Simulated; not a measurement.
Results of a calculation; reference values are marked as such.
Correlation energies from several functionals, in hartree. Species: Ir67+ [Ne]; Ar [Ar]. Code: a radial shooting solver on a logarithmic mesh with Libxc functionals. Model: non-relativistic Kohn-Sham, exchange-only PBE, spin-polarised, spherical densities, point nucleus. Every spin shell is full or empty, so the densities are truly spherical. Functionals are evaluated on that one density, not self-consistently.

functional     Ir67+        Ar
PW92         -1.4389   -1.4222
VWN5         -1.4423   -1.4286
Chachiyo     -1.4339   -1.3964
PBE         -0.44976  -0.70226
PBEsol      -0.54166  -0.81523
P86         -0.96064  -0.79825
PW91        -0.57458  -0.76663
OP (B88)    -0.52286  -0.72444
TPSS        -0.45391  -0.70678
SCAN        -0.44266  -0.69126
B95         -0.78410  -0.81427

Time and hardware: of two timed runs behind this, the shorter needed 0.13 s of wall time and the longer 0.19 s, on one thread (processor not recorded).
